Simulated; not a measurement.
Mulliken charges of `[Se]=[C]1[O][AlH]1` from r2SCAN/def2-TZVPP (PBE0-D4/def2-TZVP geometry).

```csv
atom,x (Å),y (Å),z (Å),charge (e)
Se1,-1.901,-1.648,0.708,-0.134
C2,-0.602,-0.580,0.235,-0.010
O3,0.724,-0.784,0.154,-0.275
Al4,0.433,0.893,-0.337,0.482
H5,1.395,2.046,-0.801,-0.063
```

Task: By hand: the dipole of these point charges (1 e Å = 4.8032 D).

Result: Σ q r = (0.182, 0.744, -0.252) e Å, of length 0.806 e Å = 3.87 D.

Task: How does the dipole of the full density compare? (Estimate.)

Result: The calculation gave: (0.432, 0.794, -0.294) e Å, 4.57 D; the point charges give 0.85 times that, at 14° from its direction.

Point charges leave out the atoms' own dipoles, such as those of lone pairs, and Mulliken's split depends on the basis, so the two needn't agree.

Wall-clock times of runs on this molecule (5 atoms): PBE0-D4/def2-TZVPP single point, 2.8 s; PBE0-D4/def2-TZVP vibrational analysis, 81 s. They ran on 2 threads of Arm Neoverse V1. The hosts were shared, and the program was a development build.
